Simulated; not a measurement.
# Ligand exchange: BOF + Sc(CH3)2(OH) → B(OH)O + Sc(CH3)2F

Species: BOF (fluoro(oxo)borane) `O=BF`, singlet; Sc(CH3)2(OH), singlet; B(OH)O, singlet; Sc(CH3)2F, singlet. The partners trade F for OH: B–F and Sc–OH bonds give way to B–OH and Sc–F.

Shapes, held fixed at every level: PBE0-D4/def2-TZVP. Flexible molecules stand in one conformer, not always the lowest. Programs: an electronic-structure code. Electronic energies: no zero-point or thermal term.

(1) Estimate ΔE of this reaction.

## Answers

(1) The highest level, CCSD(T)/def2-TZVPP, gives ΔE = -46.1 kJ/mol; the levels span -58.1 to -43.9. The column of differences is taken from that level and isn't an error. No measured value is set beside it here. Outer-core shells of Sc are correlated, in sets that cover them unevenly.

```json
{"level": "HF/def2-SVP", "kind": "Hartree–Fock", "ΔE (kJ/mol)": "-58.1", "less CCSD(T)/def2-TZVPP": "-12.0"}
{"level": "HF/def2-TZVPP", "kind": "Hartree–Fock", "ΔE (kJ/mol)": "-52.8", "less CCSD(T)/def2-TZVPP": "-6.7"}
{"level": "PBE-D4/def2-TZVPP", "kind": "GGA", "ΔE (kJ/mol)": "-57.8", "less CCSD(T)/def2-TZVPP": "-11.7"}
{"level": "PBE0-D4/def2-TZVPP", "kind": "global hybrid", "ΔE (kJ/mol)": "-56.6", "less CCSD(T)/def2-TZVPP": "-10.5"}
{"level": "wB97M-V/def2-TZVPP", "kind": "range-separated hybrid", "ΔE (kJ/mol)": "-53.4", "less CCSD(T)/def2-TZVPP": "-7.3"}
{"level": "MP2/def2-TZVPP", "kind": "perturbation theory", "ΔE (kJ/mol)": "-43.9", "less CCSD(T)/def2-TZVPP": "+2.2"}
{"level": "CCSD(T)/def2-TZVPP", "kind": "coupled cluster or CI", "ΔE (kJ/mol)": "-46.1", "less CCSD(T)/def2-TZVPP": "0.0"}
```

Run times: 22 timed runs behind this (inputs of 3 to 11 atoms) took 0.45 s to 2.4 min of wall time each (median 2.4 s), on 2 to 4 threads of Arm Neoverse V2 (where recorded). Of these: PBE0-D4/def2-TZVPP single point (4 runs), 0.6 to 2.6 s each; CCSD(T)/def2-TZVPP single point (4 runs), 2.2 s to 2.4 min each. The times give a sense of scale, and aren't a controlled comparison. Some hosts were shared, and the program was a development build.
